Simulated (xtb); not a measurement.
iodoethane (C2H5I), singlet, geometry from GFN2-xTB, atoms displaced at random by about 0.06 Å a coordinate; GFN2-xTB in xtb.

Starting point, a job that works:

Input for xtb:
```
$ xtb mol.xyz --gfn 2 --chrg 0 --uhf 0 --ohess --json

# file mol.xyz
8

C     -2.43631858    -0.36375200    -0.26890010
C     -1.06363947    -1.05880069    -0.46465013
I      0.52351071     0.21680605     0.02366693
H     -2.63896652    -0.05403902     0.87079151
H     -3.26396059    -0.99793460    -0.51348345
H     -2.59494611     0.48055581    -0.85046652
H     -0.97677840    -1.95445734     0.13322545
H     -0.93437891    -1.39241481    -1.32715389
```

It converges to -10.63876 Eh.

Edit:
```diff
-$ xtb mol.xyz --gfn 2 --chrg 0 --uhf 0 --ohess --json
+$ xtb mol.xyz --gfn 2 --chrg 0 --uhf 0 --ohess --optimise --json
```

**Question.** What does the program do after this edit?

**Answer.** An option is misspelt. The program ignores the option; the run is otherwise unchanged.

Edit:
```diff
-$ xtb mol.xyz --gfn 2 --chrg 0 --uhf 0 --ohess --json
+$ xtb mol.xyz --gfn 3 --chrg 0 --uhf 0 --ohess --json
```

**Question.** What does the program do after this edit?

**Answer.** --gfn 3 names no method. The program accepts it and gives the same energy as the correct input, -10.63876 Eh, so here the slip does no harm.

Edit:
```diff
-$ xtb mol.xyz --gfn 2 --chrg 0 --uhf 0 --ohess --json
+$ xtb mol.xyz --gfn 2 --chrg 0 --uhf 0 --ohess --alpb aceonitrile --json
```

**Question.** Predict the outcome of the edited job.

**Answer.** The solvent name is misspelt. The program stops before any SCF cycle: `-1- solv_model_loadInternalParam: solvent: 'aceonitrile' is not parametrized`.
